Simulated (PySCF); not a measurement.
Dipole response of Rn (radon, neutral)

[Rn], closed-shell 1S. Calculation: PySCF 2.14, in def2-QZVPPD with the def2 core potential (60 electrons) (8s7p5d4f1g, 91 functions); scalar relativity through the core potential. Coupled (time-dependent) response in atomic units; α is the mean over directions.

| method | mean α (bohr³) | C₆ (like pair) | S(−4) |
| --- | --- | --- | --- |
| wB97X | 34.56 | 424.9 | 206.8 |
| r2SCAN0 | 33.69 | 422.3 | 182.6 |

S(−4) is the Cauchy moment in α(ω) = α(0) + S(−4) ω² + …

Reference α: 35 ± 2 bohr³ (recommended; Schwerdtfeger and Nagle, table of static dipole polarizabilities (2023 update)). Published C₆: 408.0 (Gould and Bucko (2016)).

α(iu) at wB97X:

| u (hartree) | α(iu) (bohr³) |
| --- | --- |
| 0 | 34.56 |
| 0.0500 | 34.05 |
| 0.100 | 32.64 |
| 0.200 | 28.25 |
| 0.300 | 23.46 |
| 0.500 | 15.95 |
| 0.750 | 10.42 |
| 1.00 | 7.351 |
| 1.50 | 4.334 |
| 2.00 | 2.943 |
| 3.00 | 1.672 |
| 5.00 | 0.7679 |

A single London oscillator, α(iu) = α/(1 + u²/ω²), gives C₆ = (3/4) ω α². Matching the computed C₆ needs ω = 4 × 424.9 / (3 × 34.56²) = 0.474 hartree.

Energies and moments cover only the electrons outside the core potential. Spin-orbit coupling, which splits the p, d and f shells strongly at this Z, is absent.
